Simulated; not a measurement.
Reactions of C3H6AlFSi, SMILES `C#C[SiH2][CH](F)[AlH2]`.

Isolated molecules relaxed with PBE0-D4/def2-TZVP; ΔE leaves out vibrations. CCSD(T)/CBS adds triple-zeta CCSD(T) − MP2 to the extrapolated MP2 energy (def2 sets, frozen cores). This one scheme is used for every species, atoms too. Functionals use def2-TZVPP. B3LYP here is the variant with VWN-RPA as its local correlation; programs differ in this. No spin–orbit coupling; open shells (•) take unrestricted orbitals. Spin–orbit coupling would lower the free atoms: a little for Al, C, F, Si. Each species was taken in one conformer, which may not be the lowest.

```tsv
reaction	ωB97M-V (kJ/mol)	r2SCAN-D4 (kJ/mol)	ωB97X-V (kJ/mol)	B3LYP-D4 (kJ/mol)
`C#C[SiH2][CH](F)[AlH2]` + `NC[SiH3]` → `C#C[SiH2]CN` + `F[CH]([AlH2])[SiH3]`	20	22	18	12
`C#C[SiH2][CH](F)[AlH2]` → `F[C]1=C([SiH3])[CH2][AlH]1`	-71	-80	-79	-71
`C#C[SiH2][CH](F)[AlH2]` + H₂ → `F[CH]([AlH2])[SiH3]` + `C#C`	42	50	37	35
`C#C[SiH2][CH](F)[AlH2]` + `BO` → `BO[SiH2]C#C` + `F[CH2][AlH2]`	-63	-59	-67	-74
`C#C[SiH2][CH](F)[AlH2]` + `CBC=O` → `C#C[SiH2]C=O` + `CB[CH](F)[AlH2]`	0	-6	6	1
`C#C[SiH2][CH](F)[AlH2]` + PH₃ → `C#C[SiH2]P` + `F[CH2][AlH2]`	3	0	-2	-8
`C#C[SiH2][CH](F)[AlH2]` → Al• + 3 C• + F• + 6 H• + Si•	4323	4323	4322	4297
`C#C[SiH2][CH](F)[AlH2]` + H₂O → `C#C[SiH2]O` + `F[CH2][AlH2]`	-72	-69	-75	-81
`C#C[SiH2][CH](F)[AlH2]` + `CCB(C)F` → `C#C[SiH2]B(C)F` + `CC[CH](F)[AlH2]`	85	83	75	71
`C#C[SiH2][CH](F)[AlH2]` + SiH₄ → `F[CH]([AlH2])[SiH2][SiH3]` + `C#C`	64	61	58	53
```

Give the CCSD(T)/CBS values in the same order. (Estimate.)

Computed: 16, -66, 40, -70, -3, -5, 4308, -74, 76, 57 kJ/mol.

Largest T1 diagnostic: 0.018, for Al•.

Wall times of runs on species here (2 to 13 atoms): PBE0-D4/def2-TZVPP single point (22 runs), 0.05 to 7 s each; B97M-V/def2-TZVPP single point (15 runs), 0.15 to 18 s each; wB97M-V/def2-TZVPP single point (22 runs), 0.15 to 29 s each; CCSD(T)/def2-TZVPP single point (22 runs), 0.1 s to 5 min each. They ran on 2 to 4 threads of various AMD EPYC, Arm Neoverse and Intel Xeon processors (where recorded). Some hosts were shared, and the program was a development build.
